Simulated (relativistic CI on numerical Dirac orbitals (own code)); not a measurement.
Calculated levels, Ac53+

Method of calculation: Dirac-Coulomb-Breit CI, orbitals from a KLI potential per configuration, model QED (radiative potential, 1s self-energy scaled to tabulated hydrogen-like ionisation energies), unscaled Slater integrals (own radial code, finite nucleus).

Configurations in the expansion (outside the closed core [Ar] 3d10): 4s²4p⁶, 4s²4p⁵4d, 4s²4p⁵4f, 4s4p⁶4d, 4s4p⁶4f, 4p⁶4d4f, 4s²4p⁵5s, 4s²4p⁵5p, 4s²4p⁵5d, 4s4p⁶5s, 4s²4p⁵5f, 4s4p⁶5p, 4s²4p⁵5g, 4s4p⁶5d, 4p⁶4f5s, 4s4p⁶5f, 4s²4p⁵6s, 4s²4p⁵6p, 4s4p⁶5g, 4s²4p⁵6d, 4s²4p⁵6f, 4p⁶4d², 4p⁵4d³, 4p⁵4d²4f, 4p⁵4d²5s, 4p⁵4d²5p, 4p⁶4f², 4p⁵4d4f², 4p⁵4f³, 4p⁵4f²5s, 4p⁵4f²5p, 4p⁶4d5s, 4p⁵4d4f5s, 4p⁵4d5s², 4p⁵4d5s5p. Double excitations out of closed p, d and f shells are left out; levels of such configurations are missing from the list, as are those of other unlisted configurations, and high levels can miss mixing partners. These lack a partner that the ground configuration has and come out too high: 4s²4p⁵5d, 4s²4p⁵5f, 4s²4p⁵5g, 4s²4p⁵6s, 4s²4p⁵6p.

```csv
No.,Configuration,Term,J,E (Ry),%,jj configuration (%)
1,4s²4p⁶,¹S,0,0.0000,100,closed (100)
2,4s²4p⁵4d,³P°,0,14.8962,100,4p3/2^3 4d3/2 (100)
3,4s²4p⁵4d,³P°,1,15.4312,68,4p3/2^3 4d3/2 (97)
4,4s²4p⁵4d,³F°,3,15.6272,56,4p3/2^3 4d3/2 (100)
5,4s²4p⁵4d,³D°,2,15.7752,53,4p3/2^3 4d3/2 (100)
6,4s²4p⁵4d,³F°,4,19.0657,100,4p3/2^3 4d5/2 (100)
7,4s²4p⁵4d,¹D°,2,19.3194,47,4p3/2^3 4d5/2 (100)
8,4s²4p⁵4d,³D°,3,19.8388,70,4p3/2^3 4d5/2 (100)
9,4s²4p⁵4d,¹P°,1,21.5240,53,4p3/2^3 4d5/2 (95)
10,4s²4p⁵4d,³F°,2,33.8703,73,4p1/2 4p3/2^4 4d3/2 (100)
11,4s²4p⁵4d,¹P°,1,35.8095,46,4p1/2 4p3/2^4 4d3/2 (98)
12,4s²4p⁵4f,³D,1,37.3418,97,4p3/2^3 4f5/2 (97)
13,4s²4p⁵4d,³P°,2,37.7466,45,4p1/2 4p3/2^4 4d5/2 (100)
14,4s²4p⁵4f,³D,2,37.9111,66,4p3/2^3 4f5/2 (86)
15,4s²4p⁵4d,³F°,3,37.9913,43,4p1/2 4p3/2^4 4d5/2 (100)
16,4s²4p⁵4f,³G,4,38.0368,55,4p3/2^3 4f5/2 (100)
17,4s²4p⁵4f,³F,3,38.3536,53,4p3/2^3 4f5/2 (98)
18,4s²4p⁵4f,³G,5,38.9094,100,4p3/2^3 4f7/2 (100)
19,4s²4p⁵4f,¹F,3,39.1748,47,4p3/2^3 4f7/2 (98)
20,4s²4p⁵4f,³F,4,39.5799,70,4p3/2^3 4f7/2 (100)
21,4s²4p⁵4f,¹D,2,39.6920,64,4p3/2^3 4f7/2 (86)
22,4s4p⁶4d,³D,1,45.9255,97,4s 4d3/2 (97)
23,4s4p⁶4d,³D,2,46.1646,69,4s 4d3/2 (97)
24,4s4p⁶4d,³D,3,49.4654,98,4s 4d5/2 (98)
25,4s4p⁶4d,¹D,2,50.2746,71,4s 4d5/2 (98)
26,4s²4p⁵4f,³G,3,56.4308,72,4p1/2 4p3/2^4 4f5/2 (100)
27,4s²4p⁵4f,³F,2,57.0849,44,4p1/2 4p3/2^4 4f5/2 (99)
28,4s²4p⁵4f,³D,3,57.6804,52,4p1/2 4p3/2^4 4f7/2 (98)
29,4s²4p⁵4f,³G,4,57.7073,40,4p1/2 4p3/2^4 4f7/2 (100)
30,4s4p⁶4f,³F°,2,68.2429,100,4s 4f5/2 (100)
```

Energies count from the lowest computed level; ° marks odd parity. Filled j subshells are mostly left out of the jj labels.

The mean weight of the leading LS term, summed over parents, in these 30 levels is 68 %, and that of the leading jj configuration (from the same eigenvectors) 98 %, so jj coupling describes them better and the LS labels are nominal.

At this charge energies of transitions that change n are usually good to better than 1 %, and those within a shell (Δn = 0) to a few per cent.

LS names give the leading component of a level, which can be under half, so a name can repeat, a term be missing and a line seem to break the LS rules.

Run time: the run behind this took 4.5 s of wall time on one thread of Intel Xeon Platinum 8488C (Sapphire Rapids). The host was shared, so the time is rough.
